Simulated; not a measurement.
At60+, configuration [Ar] 3d7. Calculated with a radial shooting solver on a logarithmic mesh with Libxc functionals: scalar-relativistic Kohn-Sham, PBE, spin-unpolarised, spherical densities, point nucleus.

Unscreened Slater integrals over Kohn-Sham orbitals (hartree).

\begin{tabular}{lr}
integral & value \\ \hline
F0(3d,3d) & 6.2462 \\
F2(3d,3d) & 3.2196 \\
F4(3d,3d) & 2.0805 \\
F0(3d,3p) & 5.8160 \\
F2(3d,3p) & 2.7939 \\
G1(3d,3p) & 2.9966 \\
G3(3d,3p) & 2.0018 \\
F0(3d,3s) & 5.8342 \\
G2(3d,3s) & 2.3929 \\
F0(3d,2p) & 7.9267 \\
F2(3d,2p) & 2.3707 \\
G1(3d,2p) & 2.2186 \\
G3(3d,2p) & 1.2765 \\
F0(3p,3p) & 5.5701 \\
F2(3p,3p) & 2.7812 \\
F0(3p,3s) & 5.5753 \\
G1(3p,3s) & 3.6378 \\
F0(3p,2p) & 7.4025 \\
F2(3p,2p) & 1.8668 \\
G0(3p,2p) & 0.75226 \\
G2(3p,2p) & 0.82753 \\
F0(3s,3s) & 5.5926 \\
F0(3s,2p) & 7.3191 \\
G1(3s,2p) & 0.75484 \\
F0(2p,2p) & 15.577 \\
F2(2p,2p) & 7.3319 \\
\end{tabular}

Derived for the open shells (J is the average intra-shell exchange parameter used in DFT+U). 3d: Racah B = F2/49 - 5 F4/441 = 0.04212 hartree, C = 35 F4/441 = 0.1651 hartree, C/B = 3.92, F4/F2 = 0.646, J = (F2 + F4)/14 = 0.3786 hartree.

Cost: the calculation behind this took 0.08 s of wall time on one thread (processor not recorded).
